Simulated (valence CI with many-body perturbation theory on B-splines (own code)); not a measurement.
## Cf⁶⁴⁺: what each term of the Hamiltonian does

Calculated by configuration interaction combined with many-body perturbation theory (CI+MBPT): six valence electrons over a frozen Dirac-Fock core [Ar] 3d10, radial functions for each j: 9 s, 9 p, 8 d, 6 f, 3 g, 1 h, with the one-electron correlation potential Σ1, the two-electron term Σ2, the three-electron term Σ3, Breit, model QED; selected CI, second order for the rest, scaled by the run's own slope (own B-spline code, finite nucleus).

No measured spectrum was set against this ion. As an estimate, large intervals hold to a few tenths of a per cent, small ones and those within an open d or f shell to about a per cent. Among the levels kept, up to 680 cm⁻¹ of a level comes from second order outside the variational space, and about a tenth of that is noise between levels of different J, which matters for small intervals.

Each rung adds one term. CI alone is the Dirac-Coulomb CI over the frozen core; QED comes last and gives the full result, which names the levels. Energies are above (4s^2 4p1/2^2 4p3/2^2) J=2 on the same rung, in eV.

Levels are named by their leading jj configuration (3d3/2^4 stands for four electrons in 3d with j = 3/2), which in mixed levels can hold well under half, so a name can repeat and another be missing. Letters in brackets count levels of one name in rising energy.

```tsv
Level	CI alone	Σ1	Σ2	Σ3	Breit	QED	Full
(4s^2 4p1/2^2 4p3/2^2) J=0	13.36	+0.001	-0.107	-0.048	+0.135	-0.012	13.33
(4s^2 4p1/2^2 4p3/2 4d3/2) J=2	244.77	-0.383	-0.310	+0.054	-0.435	-1.003	242.69
(4s^2 4p1/2^2 4p3/2 4d3/2) J=0	249.15	-0.381	-0.331	+0.053	-0.239	-1.007	247.24
(4s^2 4p1/2^2 4p3/2 4d3/2) J=1	250.75	-0.381	-0.421	+0.040	-0.418	-1.012	248.56
(4s^2 4p1/2^2 4p3/2 4d3/2) J=3	251.22	-0.381	-0.340	+0.028	-0.586	-1.001	248.94
(4s^2 4p1/2^2 4p3/2 4d5/2) J=4	334.71	-0.165	-0.356	+0.060	-2.033	-0.803	331.41
(4s^2 4p1/2^2 4p3/2 4d5/2) J=2	341.77	-0.163	-0.671	+0.043	-1.926	-0.815	338.23
(4s^2 4p1/2^2 4p3/2 4d5/2) J=3	357.27	-0.165	-1.233	-0.036	-1.990	-0.809	353.04
(4s^2 4p1/2^2 4p3/2 4d5/2) J=1	362.97	-0.163	-1.040	-0.066	-1.775	-0.809	359.11
(4s^2 4p1/2 4p3/2^3) J=1	435.11	+0.579	+0.607	+0.015	-4.566	+0.149	431.90
(4s^2 4p1/2 4p3/2^3) J=2	441.50	+0.578	+0.509	-0.010	-4.669	+0.151	438.06
(4s^2 4p1/2^2 4d3/2^2) J=2	494.48	-0.763	-0.688	+0.095	-0.868	-2.005	490.25
(4s^2 4p1/2^2 4d3/2^2) J=0	508.55	-0.760	-0.838	+0.042	-0.636	-2.004	504.36
(4s^2 4p1/2^2 4d3/2 4d5/2) J=3	589.12	-0.524	-0.980	+0.082	-2.418	-1.756	583.52
(4s^2 4p1/2^2 4d3/2 4d5/2) J=4	592.45	-0.482	-0.816	+0.072	-2.607	-1.651	586.96
(4s^2 4p1/2^2 4d3/2 4d5/2) J=2	595.48	-0.526	-1.131	+0.065	-2.375	-1.769	589.75
(4s^2 4p1/2^2 4d3/2 4d5/2) J=1	599.59	-0.544	-1.301	+0.056	-2.146	-1.814	593.85
(4s 4p1/2^2 4p3/2^3) J=2	610.28	+0.362	+0.192	+0.096	-1.659	-3.397	605.87
(4s^2 4p1/2^2 4p3/2 4f5/2) J=3	615.67	-0.272	-0.983	-0.284	-2.677	-1.085	610.37
(4s^2 4p1/2^2 4p3/2 4f5/2) J=2	620.71	-0.264	-0.991	-0.325	-2.644	-1.066	615.42
(4s^2 4p1/2^2 4p3/2 4f5/2) J=1	623.03	-0.249	-0.939	-0.339	-2.505	-1.035	617.97
(4s^2 4p1/2^2 4p3/2 4f5/2) J=4	628.67	-0.275	-1.244	-0.351	-2.987	-1.134	622.67
(4s 4p1/2^2 4p3/2^3) J=1	629.42	+0.351	-0.263	+0.065	-1.835	-3.192	624.55
(4s^2 4p1/2^2 4p3/2 4f7/2) J=5	647.37	-0.088	-0.812	-0.350	-3.827	-0.930	641.36
(4s^2 4p1/2^2 4p3/2 4f7/2) J=3	647.44	-0.092	-0.860	-0.344	-3.628	-0.936	641.58
(4s^2 4p1/2^2 4p3/2 4f7/2) J=4	648.80	-0.147	-0.834	-0.331	-3.604	-1.036	642.84
(4s^2 4p1/2^2 4p3/2 4f7/2) J=2	658.57	-0.103	-0.924	-0.409	-3.480	-0.970	652.68
(4s^2 4p1/2 4p3/2^2 4d3/2) J=2 [a]	673.01	+0.196	+0.356	+0.109	-5.156	-0.852	667.67
(4s^2 4p1/2 4p3/2^2 4d3/2) J=1 [a]	673.29	+0.200	+0.257	+0.107	-5.012	-0.906	667.94
(4s^2 4p1/2 4p3/2^2 4d3/2) J=0	674.37	+0.197	+0.280	+0.110	-5.105	-0.853	669.00
(4s^2 4p1/2 4p3/2^2 4d3/2) J=3 [a]	679.16	+0.198	+0.296	+0.082	-5.356	-0.847	673.53
```

The middle columns are the shifts that each term adds.

(1) How does the ionisation energy move along the ladder, and which term matters most?

Results:

(1) CI alone 4499.5, + Σ1 4501.2, + Σ2 4502.0, + Σ3 4501.3, + Breit 4497.1, + QED 4496.3 eV. The largest step is Breit, -4.3 eV. NIST lists 4494 ± 24 eV (theoretical).

The calculation behind this took 12 min (wall time) on one thread of Intel Xeon at 2.3 GHz. The host was shared with other jobs, which can slow a run.
